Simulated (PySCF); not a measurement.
C5H13PSe.
Numbering: `[CH3:1][CH2:2][C@@H:3]([CH3:4])[P@@H:5]([CH3:6])=[Se:7]` (hydrogens: H8, H9, H10 on C1; H11, H12 on C2; H13 on C3; H14, H15, H16 on C4; H17 on P5; H18, H19, H20 on C6)

Structure used (PBE0-D3(BJ)/def2-SVP), in Å, numbered top down from 1:
```
atom  x, y, z in Å
C1    -1.8553   -1.9575   -0.2313
C2    -1.5763   -0.5396    0.2403
C3    -0.3465    0.1258   -0.3788
C4    -0.1732    1.5554    0.1190
P5     1.1807   -0.8616   -0.0328
C6     2.5458    0.0207   -0.8562
Se7    1.5201   -1.3258    1.9857
H8    -1.8935   -2.0242   -1.3311
H9    -1.0890   -2.6602    0.1308
H10   -2.8218   -2.3123    0.1557
H11   -1.4497   -0.5343    1.3367
H12   -2.4423    0.1083    0.0211
H13   -0.4410    0.1162   -1.4815
H14    0.0510    1.5618    1.1974
H15   -1.1041    2.1221   -0.0375
H16    0.6327    2.0900   -0.4039
H17    1.0161   -1.9836   -0.8922
H18    2.2805    0.2892   -1.8903
H19    3.4274   -0.6345   -0.8529
H20    2.7832    0.9235   -0.2772
```

Computed with PySCF, TDDFT B3LYP/def2-SVPD, vertical, gas phase, core orbitals frozen in the response. Relativistic effects, spin–orbit coupling among them, are left out although an element past zinc is present.

Ground-to-excited transition dipoles (e·a0, same axes as the geometry; the sign carries no meaning), for the states with f of 0.002 or more among the lowest 8:

| state | E (hartree) | μx | μy | μz |
| --- | --- | --- | --- | --- |
| S2 | 0.1777 | 0.081 | 0.255 | 0.344 |
| S3 | 0.1833 | -0.571 | 0.101 | 0.061 |
| S4 | 0.1853 | -0.129 | -0.433 | 0.393 |
| S5 | 0.2006 | 0.165 | 0.060 | 0.018 |
| S6 | 0.2038 | -0.026 | 0.215 | -0.333 |
| S7 | 0.2103 | 0.056 | -0.149 | -0.020 |
| S8 | 0.2126 | 0.137 | -0.025 | 0.339 |

Question: Work out the oscillator strengths.

Answer: f = (2/3) ΔE |μ|² with ΔE in hartree (27.2114 eV).

| state | \|μ\|² (au) | \|μ\| (D) | f |
| --- | --- | --- | --- |
| S2 | 0.189 | 1.11 | 0.022 |
| S3 | 0.340 | 1.48 | 0.042 |
| S4 | 0.358 | 1.52 | 0.044 |
| S5 | 0.031 | 0.45 | 0.004 |
| S6 | 0.158 | 1.01 | 0.021 |
| S7 | 0.026 | 0.41 | 0.004 |
| S8 | 0.134 | 0.93 | 0.019 |

Question: What angle do the transition dipoles of S2 and S6 make?

Answer: |cos θ| = |μa·μb| / (|μa| |μb|) = 0.36, so θ ≈ 69° (taken between 0 and 90°, since the signs are arbitrary).

Question: How is the summed strength of these states shared among x, y and z?

Answer: (2/3) Σ ΔE μα² gives 0.049 for x, 0.042 for y and 0.065 for z, 0.156 in all.

Question: What peak molar absorption coefficient would the strongest computed level give as a lone Gaussian band 0.3 eV wide at half height?

Answer: ε(max) = 2.175×10⁸ f / FWHM, with the width in cm⁻¹. S4: 2.175×10⁸ × 0.0442 / 2420 ≈ 4000 L mol⁻¹ cm⁻¹.

The vertical ionisation energy (ΔSCF) is 7.98 eV, 2.20 eV above S8.

One conformer stands for the species.

Cost: the TDDFT B3LYP/def2-SVPD run behind this (20 atoms in its input) needed 7.4 min on one thread of Arm Neoverse V2, with a peak memory of 1.1 GiB. The host was shared with other jobs.
